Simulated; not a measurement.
Results of a calculation; reference values are marked as such.
Task: These are the eigenvalues of the occupied orbitals of an atom or ion with whole-number occupations (eV). Level of theory: scalar-relativistic Kohn-Sham, PBE, spin-polarised, spherical densities, point nucleus (a radial shooting solver on a logarithmic mesh with Libxc functionals).

| orbital | eigenvalue |
|---|---|
| 1s | -157191.3 |
| 2s | -39993.18 |

Which element is it, and in what charge state? The configuration may be excited. Open shells, if any, are filled with parallel spins first.

Result: Z = 100, fermium, charge +96: Fm96+ in [He] 2s2. The 1s level, -5776.7 hartree, gives Z - s = 107.5 by -(Z - s)^2/2, which with screening and relativity narrows Z to a few neighbours, and with so few levels the electron count can be read from the list.

Time and hardware: the calculation behind this took 0.07 s on one thread (processor not recorded).
